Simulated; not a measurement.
Charge is removed step by step from the 6d3/2 level of Sg+, starting from [Rn] 5f14 6d(3/2: 3, 5/2: 0) 7s2. Calculated with a radial shooting solver on a logarithmic mesh with Libxc functionals: Dirac Kohn-Sham, BLYP, spin-unpolarised, spherical densities, finite nucleus; Fermi nuclear charge, rms radius 5.97 fm (estimated from 0.836 A^(1/3) + 0.57 fm).

removed (e)  E - E(0) (eV)  eigenvalue (eV)  E minus straight line (eV)
0                    0.000          -12.270                       0.000
0.125                1.606          -13.426                      -0.527
0.25                 3.357          -14.603                      -0.908
0.375                5.257          -15.799                      -1.141
0.5                  7.308          -17.014                      -1.223
0.625                9.512          -18.248                      -1.153
0.75                11.871          -19.499                      -0.927
0.875               14.387          -20.766                      -0.543
1                   17.063          -22.051                       0.000

Removing the whole electron costs 17.063 eV by Delta-SCF, against 12.270 eV from minus the eigenvalue at the starting occupation. Slater's transition state (half an electron removed) gives 17.014 eV. Integrating minus the eigenvalue over the occupation (Janak's theorem) gives 17.063 eV. The mean slope of the eigenvalue, de/dn, is 9.78 eV per electron.

Cost: 9 timed runs behind this needed 0.27 to 0.29 s of wall time each (median 0.28 s), on one thread (processor not recorded).
